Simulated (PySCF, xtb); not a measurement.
In(H)2(Cl)(HOMe) (CH6ClInO), SMILES CO.[InH2][Cl] (of its parts, which are bonded in the computed structure), neutral, multiplicity 1.

Harmonic wavenumbers (cm⁻¹) from GFN2-xTB in xtb at its own minimum, in rising order: 16, 33, 53, 107, 177, 295, 311, 340, 358, 473, 613, 1020, 1046, 1132, 1273, 1403, 1462, 1465, 1563, 1616, 2965, 2969, 3017, 3507.

Q: What does PBE-D3(BJ)/def2-SVP (PySCF) give at its own minimum? (An estimate is asked for; the answer gives what the named calculation found.)

A: 66, 118, 125, 186, 255, 311, 322, 398, 552, 569, 744, 1036, 1088, 1136, 1342, 1413, 1417, 1434, 1753, 1783, 2955, 3042, 3087, 3362. Paired by order, the mean absolute difference is 73 cm⁻¹ and the zero-point energies are 38.9 and 40.7 kcal/mol.
